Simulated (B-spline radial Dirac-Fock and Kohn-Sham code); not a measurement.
## X-ray lines that fill the K vacancy in Cm⁶⁺

System: curium as Cm⁶⁺ in the configuration [Rn] 5f4, inside a Watson sphere of charge -6 and radius 3 Å (a model of the Madelung potential; inside it an electron's potential energy is raised by 28.8 eV).

These are calculated numbers from a radial B-spline solver; the model is independent-particle rates on relativistic LDA orbitals of the hole state (multipoles up to L = 3, Coulomb Auger matrix elements, transition energies from Dirac-Fock).

```tsv
line	multipole	energy (eV)	rate (s⁻¹)	share (%)
K-L1	M1	103696.3	2.60e+14	0.159
K-L2	E1	104576.3	4.93e+16	30.1
K-L3	E1	109258.4	7.74e+16	47.3
K-M1	M1	121881.5	8.37e+13	0.0511
K-M2	E1	122280.3	8.88e+15	5.42
K-M3	E1	123380.2	1.77e+16	10.8
K-M4	E2	124000.2	3.45e+14	0.211
K-M5	E2	124215.1	3.84e+14	0.235
K-N1	M1	126535.9	2.49e+13	0.0152
K-N2	E1	126718.6	2.25e+15	1.37
K-N3	E1	127014.2	4.68e+15	2.86
K-N4	E2	127303.4	1.05e+14	0.0641
K-N5	E2	127357.0	1.17e+14	0.0716
K-O2	E1	127915.3	5.71e+14	0.349
K-O3	E1	127988.6	1.19e+15	0.727
K-O4	E2	128103.3	2.39e+13	0.0146
K-O5	E2	128114.5	2.66e+13	0.0163
K-P2	E1	128211.7	1.23e+14	0.0753
K-P3	E1	128227.3	2.55e+14	0.156
```

The listed lines hold 100.0 % of the radiative rate. The radiative width is 108 eV in the length form and 110 eV in the velocity form; the two differ because the transition energies are not eigenvalue differences of the potential that gave the orbitals. Kα2/Kα1 is 0.637 and Kβ/Kα is 0.290.
